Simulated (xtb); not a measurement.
C₉H₁₂, charge +1, doublet, at a GFN2-xTB geometry (a state made from the parent by changing its charge; the spin is typed, not shown lowest). Base run: GFN2-xTB (xtb).

The xtb input:
```
$ xtb mol.xyz --gfn 2 --chrg 1 --uhf 1 --json

# file mol.xyz
21

C     -2.43669334    -1.55200020    -0.08752277
C     -1.19149595    -0.75729472    -0.03571278
C     -1.23061383     0.64248736    -0.09360560
C     -0.05778139     1.41037006    -0.05683572
C     -0.12015502     2.88602778    -0.10470733
C      1.17352787     0.74713323     0.04128671
C      1.24925311    -0.65114078     0.10125664
C      2.55649576    -1.33473413     0.19265404
C      0.05718192    -1.38831871     0.05747994
H     -2.33471581    -2.49205667     0.45078264
H     -3.28798115    -0.99073970     0.29106165
H     -2.66175972    -1.80879480    -1.12787572
H     -2.18583825     1.14134534    -0.17049871
H     -0.21182707     3.27944347     0.91313060
H     -0.99297513     3.23316785    -0.65375355
H      0.78668623     3.31330672    -0.52700580
H      2.08472623     1.32691550     0.06909461
H      3.30642363    -0.70617568     0.66770678
H      2.47581561    -2.28618631     0.71418849
H      2.92157467    -1.55853846    -0.81513215
H      0.10155580    -2.46686650     0.10254250
```

Variants of this job, named by their change:

```
change           ΔE vs base (kcal/mol)  G_solv (kcal/mol)  SCF cycles
---------------  ---------------------  -----------------  ----------
base                             0.000                  -          13
etemp = 10000                   -54.39                  -          10
etemp = 3000                     -8.16                  -          11
gbsa = water                    -45.84             -45.96          13
gbsa = methanol                 -49.28             -49.40          13
etemp = 1000                     -1.93                  -          12
```

ALPB and GBSA are two models with their own fitted parameters for each solvent, which aren't always the measured dielectric constant.
